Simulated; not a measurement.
Results of a calculation; reference values are marked as such.
Ionisation of Ra12+, [Xe] 4f14 5d8, to Ra13+, [Xe] 4f14 5d7, under several functionals. Dirac Kohn-Sham, spin-unpolarised, spherical densities, point nucleus; open shells fill j = l - 1/2 first; a radial shooting solver on a logarithmic mesh with Libxc functionals.

[
 {"functional": "BLYP", "E(Ra12+) (hartree)": "-25011.2569", "Exc (hartree)": "-436.3278", "IE (eV)": "251.64", "-e(HOMO) (eV)": "239.96", "<r> HOMO (bohr)": "0.9437", "IE error (eV)": "+1.6"},
 {"functional": "revPBE", "E(Ra12+) (hartree)": "-25010.5351", "Exc (hartree)": "-435.6161", "IE (eV)": "251.92", "-e(HOMO) (eV)": "240.24", "<r> HOMO (bohr)": "0.9420", "IE error (eV)": "+1.9"},
 {"functional": "exchange-only LDA", "E(Ra12+) (hartree)": "-24988.3604", "Exc (hartree)": "-413.2563", "IE (eV)": "250.03", "-e(HOMO) (eV)": "238.35", "<r> HOMO (bohr)": "0.9442", "IE error (eV)": "0.0"},
 {"functional": "AM05", "E(Ra12+) (hartree)": "-24997.6868", "Exc (hartree)": "-422.6548", "IE (eV)": "252.00", "-e(HOMO) (eV)": "240.31", "<r> HOMO (bohr)": "0.9418", "IE error (eV)": "+2.0"},
 {"functional": "XLYP", "E(Ra12+) (hartree)": "-25012.4889", "Exc (hartree)": "-437.5696", "IE (eV)": "251.67", "-e(HOMO) (eV)": "239.99", "<r> HOMO (bohr)": "0.9439", "IE error (eV)": "+1.7"},
 {"functional": "BP86", "E(Ra12+) (hartree)": "-25012.5977", "Exc (hartree)": "-437.6970", "IE (eV)": "252.03", "-e(HOMO) (eV)": "240.35", "<r> HOMO (bohr)": "0.9418", "IE error (eV)": "+2.0"},
 {"functional": "LDA (Slater exchange, Perdew-Wang correlation)", "E(Ra12+) (hartree)": "-24996.9657", "Exc (hartree)": "-421.9180", "IE (eV)": "252.16", "-e(HOMO) (eV)": "240.47", "<r> HOMO (bohr)": "0.9429", "IE error (eV)": "+2.2"},
 {"functional": "exchange-only B88", "E(Ra12+) (hartree)": "-25006.9415", "Exc (hartree)": "-432.0001", "IE (eV)": "250.29", "-e(HOMO) (eV)": "238.61", "<r> HOMO (bohr)": "0.9437", "IE error (eV)": "+0.3"},
 {"functional": "RPBE", "E(Ra12+) (hartree)": "-25010.7221", "Exc (hartree)": "-435.8044", "IE (eV)": "251.92", "-e(HOMO) (eV)": "240.24", "<r> HOMO (bohr)": "0.9421", "IE error (eV)": "+1.9"},
 {"functional": "B86b exchange with PBE correlation", "E(Ra12+) (hartree)": "-25011.6346", "Exc (hartree)": "-436.7213", "IE (eV)": "251.98", "-e(HOMO) (eV)": "240.30", "<r> HOMO (bohr)": "0.9424", "IE error (eV)": "+2.0"}
]

NIST Atomic Spectra Database: 250 eV (theoretical). Closest: exchange-only LDA. The Delta-SCF values span 2.13 eV, the total energies 24.24 hartree. The highest occupied level is 5d5/2. Spin polarisation and multiplet splitting are left out, so open shells lie too high by an amount that depends on their filling.

Beside tabulated values, note that spin-unpolarised runs miss the spin-polarisation part of the exchange energy of open shells.

Time and hardware: 20 timed runs behind this took 0.18 to 0.19 s of wall time each (median 0.19 s), on one thread of Arm Neoverse V1. The hosts were shared with other jobs, which can slow a run.
